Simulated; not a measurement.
Reactions of CH₉BSi₃, SMILES `[SiH3][Si]1([SiH3])BC1`.

Computed with an electronic-structure code on PBE0-D4/def2-TZVP structures; ΔE is electronic, products minus reactants. CBS: MP2 limit from def2 TZ/QZ plus the TZ coupled-cluster correction, frozen cores. def2 core potentials past Kr. For Ge, Te outer-core shells are correlated without core-valence functions, which leaves a few kJ/mol of doubt a bond. Scalar relativity is left out up to krypton. One conformer a species, not always the lowest.

(1) Order these by ΔE at CCSD(T)/CBS, lowest first. (An estimate is asked.)
A. `[SiH3][Si]1([SiH3])BC1` + `CC=N` → `C/C=N\[SiH3]` + `[SiH3][SiH]1BC1`
B. `[SiH3][Si]1([SiH3])BC1` + `N[SiH](N)O` → `N[Si](N)(O)[SiH3]` + `[SiH3][SiH]1BC1`
C. `[SiH3][Si]1([SiH3])BC1` + `N[SiH](Cl)Cl` → `[SiH3]N[SiH](Cl)Cl` + `[SiH3][SiH]1BC1`
D. `[SiH3][Si]1([SiH3])BC1` + `CB(N)[SiH3]` → `NB([SiH3])C[SiH3]` + `[SiH3][SiH]1BC1`
E. `[SiH3][Si]1([SiH3])BC1` + `OB(O)[TeH]` → `OB(O)[Te][SiH3]` + `[SiH3][SiH]1BC1`
F. `[SiH3][Si]1([SiH3])BC1` + `NC(N)(F)F` → `[SiH3][SiH]1BC1` + `NC(F)(F)N[SiH3]`
G. `[SiH3][Si]1([SiH3])BC1` + `[OH][Ge][OH]` → `[OH][Ge][O][SiH3]` + `[SiH3][SiH]1BC1`

Largest T1 diagnostic: 0.015, for `[SiH3][Si]1([SiH3])BC1`.

Results:

(1) G (-0.94 eV), E (-0.54 eV), C (-0.40 eV), F (-0.30 eV), A (-0.13 eV), D (+0.10 eV), B (+0.27 eV).

Wall times of runs on species here: PBE0-D4/def2-TZVP vibrational analysis (12 runs), 29 s to 3.9 min each. They ran on 2 to 4 threads of various AMD EPYC, Arm Neoverse and Intel Xeon processors (where recorded). Some shared hosts; development build.
